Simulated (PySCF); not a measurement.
Job file and geometry (Å, from GFN2-xTB) of an NMR shielding run on SMILES C1[Se]CCCB(C=C)C1, C$_{7}$H$_{13}$BSe, GIAO PBE0/pcSseg-1 NMR shielding, non-relativistic, gas phase (PySCF 2.14.0, density-fitted response routines); density fitting, a coarse starting grid and PySCF grid level 2 are the driver's defaults:

```
$ OMP_NUM_THREADS=1 python probes_run.py task.json out

{"job": {"kind": "nmr", "xc": "PBE0", "basis": "pcSseg-1"}, "charge": 0, "multiplicity": 1}
C     -2.684277    -0.075113     1.118621
C     -2.015635    -0.603354     0.095715
B     -0.772233     0.029239    -0.582086
C      0.337719    -0.948482    -1.162249
C      1.120418    -1.627100    -0.025990
C      2.034985    -0.662467     0.708730
Se     1.114212     0.840943     1.593206
C      0.767818     1.956699    -0.010674
C     -0.566772     1.605057    -0.661744
H     -3.511447    -0.576324     1.598152
H     -2.404610     0.875364     1.545393
H     -2.337068    -1.584165    -0.244595
H      1.052894    -0.454830    -1.825052
H     -0.139756    -1.739546    -1.746548
H      1.744492    -2.430368    -0.430830
H      0.418683    -2.073550     0.682570
H      2.568336    -1.175423     1.511617
H      2.766058    -0.216184     0.030972
H      0.802712     2.992961     0.329378
H      1.613160     1.775228    -0.675508
H     -0.553519     1.963801    -1.695032
H     -1.366580     2.147000    -0.154893
```

Q: What does the program print?

A: 
```
coarse grid: 80912 points
cycle   1  E = -2699.9334461477  dE = -8.665e-02  |g| = 8.081e-01  |ddm| = 4.399e+00
cycle   2  E = -2699.9153541457  dE =  1.809e-02  |g| = 6.800e-01  |ddm| = 1.072e+00
cycle   3  E = -2699.9964757595  dE = -8.112e-02  |g| = 1.946e-01  |ddm| = 8.172e-01
cycle   4  E = -2700.0056715979  dE = -9.196e-03  |g| = 6.715e-02  |ddm| = 2.718e-01
cycle   5  E = -2700.0068220240  dE = -1.150e-03  |g| = 1.438e-02  |ddm| = 6.051e-02
cycle   6  E = -2700.0068730628  dE = -5.104e-05  |g| = 4.121e-03  |ddm| = 1.790e-02
cycle   7  E = -2700.0068772049  dE = -4.142e-06  |g| = 1.218e-03  |ddm| = 4.563e-03
final grid: 172576 points
cycle   8  E = -2700.0068110065  dE =  1.109e-07  |g| = 1.619e-03  |ddm| = 4.074e-03
cycle   9  E = -2700.0068102475  dE =  7.590e-07  |g| = 2.364e-03  |ddm| = 3.583e-03
cycle  10  E = -2700.0068116261  dE = -1.379e-06  |g| = 2.365e-04  |ddm| = 2.137e-03
cycle  11  E = -2700.0068116407  dE = -1.466e-08  |g| = 3.057e-05  |ddm| = 2.034e-04
cycle  12  E = -2700.0068116410  dE = -2.419e-10  |g| = 1.117e-05  |ddm| = 4.800e-05
converged SCF energy = -2700.0068116410

GIAO shielding tensors (ppm)
atom      isotropic    diamagn.    paramagn.     s11        s22        s33       span
  0 C       35.948     253.790    -217.841    -86.483     28.324    166.004    252.488
  1 C       32.682     257.854    -225.172    -90.143     24.007    164.181    254.324
  2 B       27.669     185.806    -158.137    -31.389     -2.788    117.185    148.574
  3 C      156.647     251.445     -94.798    137.848    157.216    174.877     37.029
  4 C      150.019     246.284     -96.265    134.661    150.397    164.999     30.338
  5 C      140.789     247.139    -106.349    127.743    137.507    157.118     29.375
  6 Se    1495.846    3001.027   -1505.180   1248.316   1421.728   1817.495    569.178
  7 C      155.678     247.417     -91.739    136.786    158.786    171.461     34.675
  8 C      158.386     250.938     -92.552    137.616    158.488    179.056     41.440
  9 H       24.892      28.115      -3.223     22.295     24.572     27.809      5.513
 10 H       25.135      32.532      -7.397     20.764     24.525     30.117      9.354
 11 H       24.633      31.242      -6.609     20.752     24.484     28.663      7.911
 12 H       30.287      32.592      -2.304     27.044     29.623     34.194      7.150
 13 H       30.172      31.250      -1.078     26.174     27.113     37.228     11.053
 14 H       29.428      29.176       0.252     23.556     27.504     37.223     13.667
 15 H       29.827      30.931      -1.103     26.898     28.205     34.378      7.479
 16 H       28.913      29.509      -0.596     22.275     27.666     36.798     14.523
 17 H       29.195      30.320      -1.125     23.389     28.287     35.909     12.519
 18 H       28.749      29.804      -1.054     22.635     27.281     36.332     13.698
 19 H       29.035      31.022      -1.987     25.121     27.406     34.579      9.458
 20 H       30.078      30.336      -0.258     25.246     27.065     37.923     12.677
 21 H       29.327      32.216      -2.889     26.675     27.463     33.843      7.167
```

Relativistic effects, spin–orbit coupling among them, are left out; they matter for Se and for the light atoms bonded to it.

Size and cost of the density-fitted run: 242 basis functions, 2.5 min wall time on 1 thread of an Arm Neoverse N1, shared host; peak memory 1.2 GiB.
